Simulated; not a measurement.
`OC(F)B([SiH3])Cl` + H₂S → `[SiH3]S` + `OC(F)BCl`  (cleavage of the Si–B bond)

Computed with an electronic-structure code on PBE0-D4/def2-TZVP structures; ΔE is electronic, products minus reactants. CBS: MP2 limit from def2 TZ/QZ plus the TZ coupled-cluster correction, frozen cores. This one scheme is used for every species. DFT in def2-TZVPP. Each species was taken in one conformer, which may not be the lowest.

`OC(F)B([SiH3])Cl`:

Cartesian coordinates in Å:
```
O 0.497 0.061 -1.744
C 1.064 -0.553 -0.652
F 2.076 0.255 -0.110
B -0.030 -0.662 0.502
Si -1.278 0.866 0.933
Cl -0.116 -2.157 1.389
H 1.086 -0.006 -2.502
H 1.560 -1.494 -0.918
H -0.729 2.179 0.510
H -2.552 0.616 0.202
H -1.576 0.894 2.390
```

H₂S:

Cartesian coordinates in Å:
```
S 0.000 0.311 -0.536
H -0.355 0.623 0.719
H 0.355 -0.934 -0.183
```

`[SiH3]S`:

Cartesian coordinates in Å:
```
Si 0.231 -0.447 -0.160
S -0.336 1.091 1.212
H -0.954 -1.144 -0.721
H 1.040 -1.393 0.644
H 1.044 0.092 -1.279
H -1.026 1.801 0.304
```

`OC(F)BCl`:

Z-matrix (Å, degrees):
```
C
F 1 1.399
B 1 1.589 2 107.0
O 1 1.377 2 110.4 3 116.5
H 1 1.097 2 105.2 3 -122.5
Cl 3 1.732 1 119.9 2 -120.5
H 3 1.189 1 120.8 2 59.3
H 4 0.962 1 109.9 2 77.4
```

CCSD(T)/CBS gives -67.6 kJ/mol.

Q: Another level gave -72.1 kJ/mol. Which?
A. B2PLYP/def2-TZVPP
B. HF/def2-TZVPP
C. PBE-D4/def2-TZVPP
D. r2SCAN/def2-TZVPP

A: A. B2PLYP -72.1, PBE-D4 -59.6, r2SCAN -67.9, HF/def2-TZVPP -82.9 kJ/mol.

Largest T1 diagnostic among the species: 0.014.

In def2-TZVPP, CCSD(T) changes the Hartree–Fock value by +17.3 kJ/mol (the triples alone add +1.8 kJ/mol) and MP2 changes it by +8.9 kJ/mol. The D4 term adds +5.8 kJ/mol with B3LYP and +3.5 kJ/mol with PBE0; it sums over pairs of atoms, weighted by their polarisabilities, and B3LYP, whose exchange is more repulsive, gets the larger term.

B3LYP here is the variant with VWN-RPA as its local correlation; programs differ in this.

CCSD(T)/CBS has its own doubt, a few kJ/mol and more with outer-core shells, so smaller differences from it don't rank the levels.

Wall times of runs on species here (3 to 11 atoms): PBE-D4/def2-TZVPP single point (4 runs), 0.2 to 3.8 s each on 2 to 4 threads; PBE0-D4/def2-TZVPP single point (4 runs), 0.25 to 4.9 s each on 2 to 4 threads; PBE0-D4/def2-TZVP vibrational analysis (3 runs), 2.9 s to 2 min each on 2 threads; PBE0-D4/def2-TZVP relaxation (4 runs), 0.6 s to 2.3 min each on 2 to 4 threads; CCSD(T)/def2-TZVPP single point (4 runs), 0.3 s to 6.3 min each on 2 to 4 threads. They ran on Arm Neoverse V1 or Arm Neoverse V2 (where recorded). Some hosts were shared, so the times are rough. The program was a development build.
